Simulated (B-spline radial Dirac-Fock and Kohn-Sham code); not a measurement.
# The N4-O23O23 Auger spectrum of Cm³⁺

System: curium as Cm³⁺ in the configuration [Rn] 5f7, inside a Watson sphere of charge -3 and radius 2.2 Å (a model of the Madelung potential; inside it an electron's potential energy is raised by 19.6 eV).

Input of the calculation (task.json; shells as n, l, electrons):

```json
{"items": [{
  "Z": 96,
  "q": 3,
  "cfg": [[1, 0, 2], [2, 0, 2], [2, 1, 6], [3, 0, 2], [3, 1, 6], [3, 2, 10], [4, 0, 2], [4, 1, 6], [4, 2, 10], [4, 3, 14], [5, 0, 2], [5, 1, 6], [5, 2, 10], [5, 3, 7], [6, 0, 2], [6, 1, 6]],
  "A": 247,
  "rrms": 5.8153,
  "watson": [-3, 2.2],
  "do": ["binding", "quiet", "double"]
}]}
```

Run with: `python xray_run.py task.json out`

Model: Dirac-Fock ΔSCF + Breit + QED. Program: a radial atomic solver. The two-hole levels come from diagonalising the Coulomb interaction among the jj configurations; intensities are independent-particle Coulomb rates. Kinetic energies are from the vacuum level. The model has no electron correlation. Open outer shells are spectators and are not coupled to the holes.

```csv
kinetic energy (eV),J,leading jj holes (weight),leading LS term (weight),intensity (%)
256.2,0,O2O2 (1.00),³P0 (0.63),15.9
330.5,2,O2O3 (1.00),¹D2 (0.69),63.4
333.4,1,O2O3 (1.00),³P1 (1.00),1.2
399.5,0,O3O3 (1.00),¹S0 (0.63),1.1
405.3,2,O3O3 (1.00),³P2 (0.69),18.3
```

The strongest line, by its leading LS label ¹D2, lies at 330.5 eV. The mean weight of the leading component is 1.00 in jj and 0.73 in LS coupling, so jj labels describe these levels better.
